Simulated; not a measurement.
Reactions of CH₇Al₂B (`C[BH][AlH][AlH2]`).

Gas-phase electronic energies from the program, PBE0-D4/def2-TZVP geometries. CCSD(T)/CBS is the MP2 limit (def2-TZVPP, def2-QZVPP) plus CCSD(T) − MP2 in def2-TZVPP, frozen cores. Functionals use def2-TZVPP. For Se outer-core shells are correlated without core-valence functions, which leaves a few kJ/mol of doubt a bond. Scalar relativity is left out up to krypton. One conformer a species, not always the lowest. Close contacts that the SMILES don't draw, and that count in the energies: Cl···Al 2.57 Å in `O[Si](F)([AlH2])CCl`; S···B 2.15 Å in `CBCS`.

```tsv
reaction	HF/CBS(def2) (kJ/mol)	r2SCAN-D4 (kJ/mol)
`C[BH][AlH][AlH2]` + `CCN` → `CC[NH][AlH2]` + `C[BH][AlH2]`	-97	-90
`C[BH][AlH][AlH2]` + diethyl ether → `C[CH2][AlH][AlH2]` + `CBOCC`	-235	-235
`C[BH][AlH][AlH2]` + `CCCOC` → `CBCOC` + `C[CH2][AlH][AlH2]`	-45	-50
`C[BH][AlH][AlH2]` + `O[SiH2]S` → `[AlH2][O][SiH2]S` + `C[BH][AlH2]`	-176	-151
`C[BH][AlH][AlH2]` + `N=C[SeH]` → `[AlH2]/[N]=C\[SeH]` + `C[BH][AlH2]`	-98	-95
`C[BH][AlH][AlH2]` + `O[Si](F)(F)CCl` → `C[BH][AlH][F]` + `O[Si](F)([AlH2])CCl`	-7	-29
`C[BH][AlH][AlH2]` + `NCS` → `CBCS` + `[NH2][AlH][AlH2]`	-203	-236
```

Question: Give the CCSD(T)/CBS values in the same order. (Best estimate.)

Answer: Computed: -93, -239, -49, -156, -90, -33, -234 kJ/mol.

Largest T1 diagnostic: 0.013, for `[AlH2]/[N]=C\[SeH]`.

Wall times of runs on species here (6 to 15 atoms): PBE0-D4/def2-TZVPP single point (19 runs), 1 to 6.5 s each; CCSD(T)/def2-TZVPP single point (19 runs), 9.5 s to 14 min each. They ran on 2 to 4 threads of various AMD EPYC, Arm Neoverse and Intel Xeon processors (where recorded). Some hosts were shared, so the times are rough. The program was a development build.
